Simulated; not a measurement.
Reactions of `BN[SiH2]C`.

Computed with an electronic-structure code on PBE0-D4/def2-TZVP structures; ΔE is electronic, products minus reactants. CBS: MP2 limit from def2 TZ/QZ plus the TZ coupled-cluster correction, frozen cores. This one scheme is used for every species. For Ga, Ge outer-core shells are correlated without core-valence functions, which leaves a few kJ/mol of doubt a bond. Scalar relativity is left out up to krypton. One conformer a species, not always the lowest.

```csv
reaction,HF/CBS(def2) (eV)
`BN[SiH2]C` → `B[SiH2]CN`,3.26
`BN[SiH2]C` + `OC[NH][GeH3]` → `C[SiH2]NCO` + `B[NH][GeH3]`,-0.08
`BN[SiH2]C` + H–F → `BN[SiH2]F` + CH₄,-1.83
`BN[SiH2]C` + `[F][Ga]([SiH3])[Cl]` → `C[SiH2][Ga]([F])[Cl]` + `BN[SiH3]`,0.05
`BN[SiH2]C` → `CNB[SiH3]`,1.46
`BN[SiH2]C` + `C=N` → `BN=C` + `C[SiH2]N`,0.35
`BN[SiH2]C` + `[F][GeH2][F]` → `BN[SiH2]F` + `[CH3][GeH2][F]`,-0.79
`BN[SiH2]C` + `O[SiH3]` → `BO[SiH3]` + `C[SiH2]N`,-0.10
`BN[SiH2]C` + H₂O → `BN[SiH2]O` + CH₄,-1.29
`BN[SiH2]C` + HCl → `BN[SiH2]Cl` + CH₄,-1.23
```

(1) Give the CCSD(T)/CBS values in the same order. (An estimate is asked.)

Largest T1 diagnostic: 0.016, for `BN=C`.

Answers

(1) Computed: 3.24, -0.07, -1.55, 0.05, 1.34, 0.27, -0.81, 0.04, -1.10, -1.12 eV.

Wall-clock times of runs on species here: PBE0-D4/def2-TZVP vibrational analysis (21 runs), 0.8 s to 3.8 min each. They ran on 2 to 4 threads of various AMD EPYC and Arm Neoverse processors (where recorded), plus one NVIDIA H100 GPU for one of the runs. Some shared hosts and GPUs; development build.
